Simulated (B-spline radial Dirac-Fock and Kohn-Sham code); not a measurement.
# Scattering functions of Fm²⁺

System: Fm²⁺, [Rn] 5f12.

Input file task.json (cfg lists n, l and occupation; rrms is the nuclear radius in fm):

```json
{"items": [{
  "Z": 100,
  "q": 2,
  "cfg": [[1, 0, 2], [2, 0, 2], [2, 1, 6], [3, 0, 2], [3, 1, 6], [3, 2, 10], [4, 0, 2], [4, 1, 6], [4, 2, 10], [4, 3, 14], [5, 0, 2], [5, 1, 6], [5, 2, 10], [5, 3, 12], [6, 0, 2], [6, 1, 6]],
  "A": 257,
  "rrms": 5.8852,
  "do": ["scatter"],
  "s": [0.0, 0.04, 0.05, 0.06, 0.07, 0.09, 0.11, 0.14, 0.17, 0.21, 0.25, 0.31, 0.38, 0.47, 0.58, 0.71, 0.87, 1.07, 1.32, 1.62, 1.99, 2.44, 3.0],
  "pz": [0, 0.1, 0.2, 0.3, 0.4, 0.5, 0.6, 0.8, 1.0, 1.2, 1.4, 1.6, 1.8, 2.0, 2.5, 3.0, 4.0, 5.0, 7.0, 10.0, 15.0, 20.0, 30.0, 40.0, 60.0, 100.0],
  "hv_scatter": [2000, 8047.8, 10000, 17479.3, 20000, 100000, 200000, 1000000]
}]}
```

Command: `python xray_run.py task.json out`

Method: configuration-average Dirac-Fock orbitals. Computed with a B-spline atomic structure program. f₀ is the Fourier transform of the spherical electron density, S the Waller-Hartree incoherent function, and s = sin θ/λ. The electron scattering factor follows from the Mott-Bethe formula f_e = 0.023934 Å⁻¹·(Z − f₀)/s².

| s (Å⁻¹) | f₀ | S | f_e (Å) |
| --- | --- | --- | --- |
| 0 | 98.000 | 0.000 | – |
| 0.04 | 97.392 | 0.692 | 39.013 |
| 0.05 | 97.055 | 1.064 | 28.191 |
| 0.06 | 96.649 | 1.504 | 22.278 |
| 0.07 | 96.176 | 2.004 | 18.678 |
| 0.09 | 95.044 | 3.147 | 14.645 |
| 0.11 | 93.689 | 4.423 | 12.483 |
| 0.14 | 91.315 | 6.448 | 10.605 |
| 0.17 | 88.639 | 8.465 | 9.409 |
| 0.21 | 84.798 | 11.003 | 8.250 |
| 0.25 | 80.859 | 13.348 | 7.330 |
| 0.31 | 75.121 | 16.620 | 6.196 |
| 0.38 | 69.036 | 20.216 | 5.132 |
| 0.47 | 62.351 | 24.502 | 4.079 |
| 0.58 | 55.693 | 29.235 | 3.152 |
| 0.71 | 49.403 | 34.286 | 2.402 |
| 0.87 | 43.287 | 39.810 | 1.793 |
| 1.07 | 37.345 | 45.852 | 1.310 |
| 1.32 | 31.528 | 52.164 | 0.941 |
| 1.62 | 25.884 | 57.843 | 0.676 |
| 1.99 | 20.503 | 63.091 | 0.480 |
| 2.44 | 16.276 | 68.390 | 0.337 |
| 3 | 13.445 | 73.943 | 0.230 |

f₀ starts at the number of electrons, 98, and has fallen to half at s ≈ 0.72 Å⁻¹. The sum of ⟨r²⟩ over the electrons is 52.09 bohr². For an ion f_e diverges as s goes to zero, because of the net charge.
